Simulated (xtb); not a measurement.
CH3S, charge -1, singlet, geometry from GFN2-xTB (a state made from the parent by changing its charge), atoms displaced at random by about 0.1 Å a coordinate; xtb 6.7.1 with GFN2-xTB.

Input for xtb:
```
$ xtb mol.xyz --gfn 2 --chrg -1 --opt sloppy --json

# file mol.xyz
5

C     -1.09912670    -0.00134650    -0.03586034
S      0.68396647     0.12759328    -0.01297168
H     -1.48356614    -0.48708064    -0.67080315
H     -1.39106646    -0.37147047     0.98473265
H     -1.47352809     1.07505227    -0.21164289
```

It wrote (shortened):

```
   ID    Z sym.   atoms
    1    6 C      1
    2   16 S      2
    3    1 H      3-5

           -------------------------------------------------
          |                Calculation Setup                |
           -------------------------------------------------

           -------------------------------------------------
          |                 G F N 2 - x T B                 |
           -------------------------------------------------

          ...................................................
          :                      SETUP                      :
          :.................................................:
          :  # basis functions                  17          :
          :  # atomic orbitals                  16          :
          :  # shells                            8          :
          :  # electrons                        14          :
          :  max. iterations                   250          :
          :  Hamiltonian                  GFN2-xTB          :
          :  restarted?                      false          :
          :  GBSA solvation                  false          :
          :  PC potential                    false          :
          :  electronic temp.          300.0000000     K    :
          :  accuracy                    1.0000000          :
          :  -> integral cutoff          0.2500000E+02      :
          :  -> integral neglect         0.1000000E-07      :
          :  -> SCF convergence          0.1000000E-05 Eh   :
          :  -> wf. convergence          0.1000000E-03 e    :
          :  Broyden damping             0.4000000          :
          :  net charge                         -1          :
          :  unpaired electrons                  0          :
          ...................................................

 iter      E             dE          RMSdq      gap      omega  full diag
   1     -7.0547869 -0.705479E+01  0.805E+00    6.23       0.0  T
   2     -7.1638861 -0.109099E+00  0.578E+00    4.82       1.0  T
   3     -7.1686520 -0.476596E-02  0.267E+00    4.74       1.0  T
   4     -7.1692310 -0.579003E-03  0.587E-01    4.45       1.0  T
   5     -7.1692343 -0.323598E-05  0.184E-01    4.43       1.0  T
   6     -7.1692627 -0.283729E-04  0.924E-02    4.43       1.0  T
   7     -7.1692690 -0.637823E-05  0.237E-02    4.43       1.9  T
   8     -7.1692695 -0.431034E-06  0.454E-03    4.44       9.9  T
   9     -7.1692695 -0.768194E-08  0.521E-04    4.44      85.8  T
[...]
         :: total energy              -7.060582292363 Eh    ::
 * total energy  :    -7.0605823 Eh     change       -0.2959410E-11 Eh
 * total energy  :    -7.1007638 Eh     change       -0.4018148E-01 Eh
 * total energy  :    -7.1027775 Eh     change       -0.2013702E-02 Eh
 * total energy  :    -7.1032424 Eh     change       -0.4649577E-03 Eh
 * total energy  :    -7.1032610 Eh     change       -0.1860263E-04 Eh
   *** GEOMETRY OPTIMIZATION CONVERGED AFTER 5 ITERATIONS ***
         :: total energy              -7.103261037006 Eh    ::
[...]
        15                          0.4095447              11.1443
        16                          0.5538570              15.0712
      -------------------------------------------------------------
                  HL-Gap            0.1582349 Eh            4.3058 eV
             Fermi-level           -0.0100961 Eh           -0.2747 eV

     #   Z          covCN         q      C6AA      α(0)
     1   6 C        3.741     0.058    19.678     6.329
     2  16 S        0.971    -0.919   183.657    22.922
     3   1 H        0.924    -0.047     4.009     3.131
     4   1 H        0.924    -0.046     4.001     3.128
     5   1 H        0.924    -0.046     3.997     3.126

 Mol. C6AA /au·bohr⁶  :        573.184951
 Mol. C8AA /au·bohr⁸  :      19405.497406
 Mol. α(0) /au        :         38.636041

Wiberg/Mayer (AO) data.
largest (>0.10) Wiberg bond orders for each atom

 ---------------------------------------------------------------------------
     #   Z sym  total        # sym  WBO       # sym  WBO       # sym  WBO
 ---------------------------------------------------------------------------
     1   6 C    3.986 --     2 S    1.024     5 H    0.987     4 H    0.987
                             3 H    0.987
     2  16 S    1.057 --     1 C    1.024
     3   1 H    0.998 --     1 C    0.987
     4   1 H    0.998 --     1 C    0.987
     5   1 H    0.998 --     1 C    0.987
 ---------------------------------------------------------------------------

Topologies differ in total number of bonds
Writing topology from bond orders to xtbtopo.mol

molecular dipole:
                 x           y           z       tot (Debye)
 q only:       -0.986      -0.196       0.064
   full:       -1.678      -0.213       0.084       4.306
molecular quadrupole (traceless):
                xx          xy          yy          xz          yz          zz
 q only:       -2.250      -0.343       1.100       0.150       0.019       1.151
  q+dip:       -3.997      -0.584       1.973       0.265       0.028       2.025
   full:       -2.826      -0.542       1.386       0.212       0.026       1.440

optimized geometry written to: xtbopt.xyz

           -------------------------------------------------
          | TOTAL ENERGY               -7.103261037006 Eh   |
          | GRADIENT NORM               0.000923612233 Eh/α |
          | HOMO-LUMO GAP               4.305790104930 eV   |
           -------------------------------------------------

normal termination of xtb
```
